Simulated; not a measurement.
Isolated molecules relaxed with PBE0-D4/def2-TZVP; ΔE leaves out vibrations. CBS: MP2 limit from def2 TZ/QZ plus the TZ coupled-cluster correction, frozen cores. This one scheme is used for every species. DFT in def2-TZVPP. B3LYP here is the variant with VWN-RPA as its local correlation; programs differ in this. Each species was taken in one conformer, which may not be the lowest.

Reaction (ligand exchange at the Si–N bond): `CN([SiH3])[SiH2]F` + `C#CO` → `C#CO[SiH3]` + `CN[SiH2]F`

| level | ΔE (kJ/mol) | difference from CCSD(T)/CBS |
| --- | --- | --- |
| PBE-D4 | -34.5 | 4.6 |
| PBE0-D4 | -35.5 | 3.6 |
| B3LYP-D4 | -41.9 | -2.8 |
| ωB97X-V | -40.0 | -0.9 |
| ωB97M-V | -38.2 | 0.9 |
| B2PLYP | -46.2 | -7.1 |
| r2SCAN | -41.1 | -2.0 |
| B3LYP | -49.7 | -10.6 |
| MP2/def2-TZVPP | -39.1 | 0.0 |
| SCS-MP2/def2-TZVPP | -42.6 | -3.5 |
| CCSD/def2-TZVPP | -40.7 | -1.6 |
| CCSD(T)/def2-TZVPP | -38.2 | 0.9 |
| HF/def2-QZVPP | -56.4 | -17.3 |
| SCS-MP2/def2-QZVPP | -43.2 | -4.1 |
| MP2/CBS(def2) | -40.0 | -0.9 |
| CCSD/CBS(def2) | -41.6 | -2.5 |
| CCSD(T)/CBS | -39.1 | 0 |

Largest T1 diagnostic among the species: 0.013.

In def2-TZVPP, CCSD(T) changes the Hartree–Fock value by +17.5 kJ/mol (the triples alone add +2.5 kJ/mol) and MP2 changes it by +16.5 kJ/mol. The D4 term adds +7.8 kJ/mol with B3LYP and +4.3 kJ/mol with PBE0; it sums over pairs of atoms, weighted by their polarisabilities, and B3LYP, whose exchange is more repulsive, gets the larger term.

CCSD(T)/CBS has its own doubt, a few kJ/mol and more with outer-core shells, so smaller differences from it don't rank the levels.

Wall times of runs on species here (5 to 13 atoms): PBE-D4/def2-TZVPP single point (4 runs), 0.5 to 3.2 s each; wB97X-V/def2-TZVPP single point (4 runs), 1.1 to 13 s each; PBE0-D4/def2-TZVP relaxation (4 runs), 3.5 to 42 s each; PBE0-D4/def2-TZVP vibrational analysis (3 runs), 10 s to 3.2 min each. They ran on 2 to 4 threads of various AMD EPYC, Arm Neoverse and Intel Xeon processors. The hosts were shared, so the times are rough. The program was a development build.
